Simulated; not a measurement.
The numbers below are computed, except where a source is named.
All-electron atom: In I in [Kr] 4d9.5 5s2 5p1.5 (fractional occupations, a model configuration).

Level of theory: Dirac Kohn-Sham, XLYP, spin-unpolarised, spherical densities, finite nucleus; open shells are shared between the two j in proportion to 2j + 1; Fermi nuclear charge, rms radius 4.6156 fm (a radial shooting solver on a logarithmic mesh with Libxc functionals).

Energy parts (eV):
part                       energy
total                 -160109.331
kinetic                168239.963
electron-nucleus      -388353.423
Hartree                 64382.237
exchange-correlation    -4378.108

Orbitals (lengths in bohr, moments of r in powers of bohr; r(max) is where P^2 peaks):
orbital	occ.	eigenvalue (eV)	r(max)	<r^2>	<r^4>	small-component weight
1s1/2	2	-27745.73	0.01921	0.001194	3.717e-06	3.23e-02
2s1/2	2	-4156.346	0.1087	0.01941	0.0006499	6.82e-03
2p1/2	2	-3876.648	0.08382	0.01445	0.0004203	6.84e-03
2p3/2	4	-3665.639	0.08825	0.01576	0.0004907	6.54e-03
3s1/2	2	-791.3615	0.3157	0.1389	0.02954	1.95e-03
3p1/2	2	-678.4741	0.3020	0.1340	0.02885	1.90e-03
3p3/2	4	-640.3657	0.3122	0.1427	0.03260	1.82e-03
3d3/2	4	-440.5984	0.2564	0.1235	0.02837	1.70e-03
3d5/2	6	-432.7889	0.2593	0.1261	0.02949	1.68e-03
4s1/2	2	-122.7082	0.7692	0.8105	0.9825	5.19e-04
4p1/2	2	-85.7403	0.7981	0.9225	1.328	4.60e-04
4p3/2	4	-79.0151	0.8227	0.9856	1.520	4.35e-04
4d3/2	3.8	-21.7601	0.9204	1.594	4.851	2.90e-04
4d5/2	5.7	-20.8727	0.9303	1.639	5.155	2.83e-04
5s1/2	2	-9.2140	2.103	7.289	87.27	6.38e-05
5p1/2	0.5	-3.2991	2.631	13.71	350.9	3.40e-05
5p3/2	1	-2.9410	2.756	15.21	433.4	3.06e-05

The highest occupied level is 5p3/2 at -2.941 eV. The density falls to 0.001 e/bohr^3 at r = 4.73 bohr. Summed over all electrons, <r^2> = 61.95 bohr^2, which gives a Langevin (diamagnetic) susceptibility term of -49.1 x 10^-6 cm^3/mol. The electron density at the nucleus is 1.749e+05 e/bohr^3.

Run time: the run behind this needed 0.16 s of wall time on one thread of Intel Xeon Platinum 8488C. The host was shared with other jobs, which can slow a run.
